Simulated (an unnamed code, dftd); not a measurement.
System: C3H2O3, charge 0, singlet. C3H2O3 (1,3-dioxol-2-one, SMILES O=c1occo1).
B3LYP-D3(BJ)/def2-TZVP minimum from the unnamed code:
```xyz
8

O      1.9459    -0.0062     0.3247
C      0.7774    -0.0025     0.1297
O      0.0317     1.0642    -0.2984
C     -1.2802     0.6419    -0.3957
C     -1.3433    -0.6335    -0.0422
O     -0.0735    -1.0641     0.2915
H     -2.0112     1.3573    -0.7212
H     -2.1448    -1.3441     0.0276
```
Charge 0, spin multiplicity 1.

Wanted: enthalpy of formation at 298 K (by atomisation, with harmonic B3LYP-D3(BJ) thermal terms and the atoms' measured values of the G2/97 table; no spin-orbit terms), in kJ/mol. UHF or UKS for unpaired electrons; spin-orbit terms are left out. Correlated methods leave the cores frozen. Rows without X2C or -DK are non-relativistic. CBS(X,Y): correlation extrapolated as X^-3, Hartree-Fock from the larger set. A bracket is a step between two methods taken in the basis named. The functionals are non-relativistic, so their misses hold any scalar relativity. Double hybrids freeze cores in their MP2 part. '+ core + X2C': CCSD(T) terms for core correlation (cc-pwCVTZ) and scalar relativity (cc-pVTZ-DK). For partners of very few electrons the exact lower level stands in for a higher one.

Measured: -100.0 kcal/mol, -418.6 kJ/mol (CRC Handbook, as tabulated in the package chemicals); atomic spin-orbit terms, which the calculations lack, would raise the computed values.

| level | program | enthalpy of formation at 298 K (kJ/mol) | error against that value |
|---|---|---|---|
| HF/cc-pVTZ | unnamed code | 922.4 | 1341.0 |
| PBE-D4/def2-TZVPD | unnamed code + dftd4 | -618.0 | -199.4 |
| PBE/def2-TZVPD | unnamed code | -602.3 | -183.7 |
| r2SCAN-D3(BJ)/def2-TZVPD | unnamed code + dftd3 | -440.4 | -21.8 |
| PBE0-D3(BJ)/def2-TZVPD | unnamed code + dftd3 | -446.4 | -27.8 |
| CAM-B3LYP-D3(BJ)/def2-TZVPD | unnamed code + dftd3 | -409.6 | 9.0 |
| B2PLYP-D4/def2-TZVPD | unnamed code + dftd4 | -369.3 | 49.3 |
| B2GP-PLYP-D4/def2-TZVPD | unnamed code + dftd4 | -348.8 | 69.8 |
| MP2/CBS(cc-pVTZ,cc-pVQZ) | unnamed code | -562.2 | -143.6 |
| CCSD(T)/cc-pVDZ | unnamed code | -52.0 | 366.6 |
| CCSD(T)/cc-pVTZ | unnamed code | -268.9 | 149.7 |
| CCSDT(Q)/cc-pVDZ | unnamed code | -58.0 | 360.6 |
| CCSD(T)/CBS(cc-pVTZ,cc-pVQZ) + [CCSDT(Q) - CCSD(T)]/cc-pVDZ + core + X2C | unnamed code | -405.2 | 13.4 |

The highest level lies far from the tabulated value, which was not checked at its source: another state or conformer, missing terms or a fault of the table are possible.
